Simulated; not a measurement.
Species: the actinium ion Ac45+. Configuration: [Kr] 4d8. Calculated with a radial shooting solver on a logarithmic mesh with Libxc functionals: scalar-relativistic Kohn-Sham, PBE, spin-polarised, spherical densities, finite nucleus; open shells are filled with parallel spins first (spin-orbit coupling, left out, can overturn this in heavy ions); Fermi nuclear charge, rms radius 5.6697 fm.

Local quantities along the radius. ELF = 1/(1 + alpha^2) is the electron localisation function; alpha = (tau - tau_W)/tau_unif compares the Pauli kinetic energy density with that of the uniform gas (summed over spins); 4 pi r^2 rho is in e/bohr; -r V(r) is the screened charge that the Kohn-Sham potential of spin up presents (atomic units); r v_xc is r times the local exchange-correlation potential of spin up (hartree bohr). tau is taken from the large components.

r (bohr)     ELF    alpha  4 pi r^2 rho  -r V(r)   r v_xc
0.0007179  1.000  0.01936         11.76    88.68  -0.1426
0.0009127  1.000  0.02088         16.40    88.57  -0.1555
0.00116    0.999  0.02296         22.62    88.42  -0.1724
0.001475   0.999  0.02585         30.81    88.25  -0.1939
0.001875   0.999  0.02995         41.31    88.03  -0.2203
0.002384   0.999  0.03594         54.29    87.74  -0.2519
0.00303    0.998  0.04500         69.57    87.39  -0.2881
0.003821   0.997  0.05874         85.80    86.97  -0.3270
0.004858   0.993  0.08226         102.6    86.43  -0.3696
0.006176   0.985   0.1240         116.8    85.76  -0.4123
0.007851   0.960   0.2029         125.6    84.94  -0.4519
0.009981   0.886   0.3595         126.8    83.95  -0.4847
0.01269    0.695   0.6630         121.0    82.75  -0.5088
0.01613    0.441    1.125         113.7    81.32  -0.5263
0.0205     0.336    1.407         114.0    79.62  -0.5523
0.02607    0.435    1.139         129.3    77.66  -0.6334
0.03314    0.642   0.7461         155.1    75.41  -0.7567
0.04212    0.743   0.5881         172.7    72.83  -0.8575
0.05355    0.658   0.7206         164.7    69.94  -0.9024
0.06808    0.418    1.181         141.9    66.77  -0.9011
0.08654    0.382    1.271         138.2    63.44  -0.9615
0.11       0.627   0.7708         156.6    60.09   -1.143
0.1399     0.742   0.5894         148.6    56.80   -1.222
0.1764     0.500    1.000         99.80    53.81   -1.112
0.2242     0.222    1.870         65.91    51.03  -0.9802
0.285      0.617   0.7876         71.45    48.97   -1.267
0.3624     0.807   0.4883         60.73    47.33   -1.319
0.4606     0.664   0.7117         25.83    46.22  -0.9987
0.5856     0.203    1.984         4.824    45.70  -0.6722
0.7444     0.009    10.76        0.3423    45.47  -0.4644
0.9464     0.000    128.4      0.007419    45.15  -0.1536

On this mesh the ELF has minima near r = 0.021, 0.077, 0.22 bohr, which separate the shells, and maxima near 0.042 (0.74), 0.14 (0.74), 0.36 (0.81).

Self-consistent cycle (total energy in hartree, residual of the potential): 1: -24205.93248, 1e+02; 2: -24300.67130, 8e+01; 3: -24367.02307, 1e+00; 4: -24367.29528, 8e-01; 5: -24367.18286, 2e-02; 6: -24367.18240, 7e-04; 7: -24367.18246, 3e-04; 8: -24367.18245, 1e-04; 9: -24367.18245, 6e-05; 10: -24367.18245, 3e-05; 11: -24367.18245, 2e-06; 12: -24367.18245, 4e-08; 13: -24367.18245, 1e-08.

Timing: the calculation behind this took 0.27 s (wall time) on one thread of Arm Neoverse N1. The host was shared, so the time is rough.
